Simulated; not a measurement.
Results of a calculation; reference values are marked as such.
Species: Cm-. Configuration: [Rn] 5f7 6d2 7s2. Level of theory: scalar-relativistic Kohn-Sham, PBEsol, spin-polarised, spherical densities, point nucleus; open shells are filled with parallel spins first (spin-orbit coupling, left out, can overturn this in heavy ions); hard spherical wall at 12 bohr (a radial shooting solver on a logarithmic mesh with Libxc functionals).

Normalised radial functions P(r) = r R(r), r in bohr:

| r | 6p up | 5f up |
|---|---|---|
| 0.0006143 | 0.0012 | 0.0000 |
| 0.0008459 | 0.0020 | 0.0000 |
| 0.001165 | 0.0033 | 0.0000 |
| 0.001591 | 0.0054 | 0.0000 |
| 0.002192 | 0.0090 | 0.0000 |
| 0.003018 | 0.0147 | 0.0000 |
| 0.004156 | 0.0239 | 0.0000 |
| 0.005724 | 0.0381 | 0.0000 |
| 0.007883 | 0.0592 | 0.0001 |
| 0.01077 | 0.0877 | 0.0002 |
| 0.01483 | 0.1235 | 0.0007 |
| 0.02042 | 0.1581 | 0.0021 |
| 0.02813 | 0.1725 | 0.0061 |
| 0.03873 | 0.1363 | 0.0170 |
| 0.05334 | 0.0249 | 0.0438 |
| 0.07345 | -0.1378 | 0.1022 |
| 0.1003 | -0.2362 | 0.2056 |
| 0.1382 | -0.1255 | 0.3548 |
| 0.1903 | 0.1768 | 0.4827 |
| 0.2621 | 0.3265 | 0.4541 |
| 0.3609 | 0.0162 | 0.1535 |
| 0.497 | -0.4345 | -0.3596 |
| 0.679 | -0.3516 | -0.8131 |
| 0.9351 | 0.3128 | -0.9750 |
| 1.288 | 0.8588 | -0.8196 |
| 1.773 | 0.8336 | -0.5295 |
| 2.442 | 0.4693 | -0.2737 |
| 3.363 | 0.1628 | -0.1158 |
| 4.595 | 0.0348 | -0.0413 |
| 6.328 | 0.0037 | -0.0113 |
| 8.714 | 0.0002 | -0.0022 |
| 12 | 0.0000 | 0.0000 |

6p up: eigenvalue -21.244 eV, 4 radial nodes at r = 0.0562, 0.159, 0.365, 0.817 bohr, <r> = 1.68 bohr, 90 % of the charge inside 2.43 bohr. 5f up: eigenvalue -2.366 eV, 1 radial node at r = 0.401 bohr, <r> = 1.22 bohr, 90 % of the charge inside 1.96 bohr.

Timing: the calculation behind this took 0.39 s of wall time on one thread (processor not recorded).
